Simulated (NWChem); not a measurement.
```tsv
	SMILES	formula	geometry optimised at
A	C(C)[O][GeH3]	C2H8GeO	PBE-D3(BJ)/def2-SVP
B	C=C[Si@@H](C)F	C3H7FSi	PBE0/def2-SVP
C	OB(F)F	BHOF2	PBE0/def2-SVP
D	CCC[SiH3]	C3H10Si	PBE0/def2-SVP
```

Q: Rank by vertical ionisation energy (ΔSCF), lowest first, as NWChem gives it at PBE0/6-31G*. Flexible species stand in one conformer each, which need not be the lowest.

A: A (9.61 eV), B (9.89 eV), D (10.42 eV), C (13.46 eV)
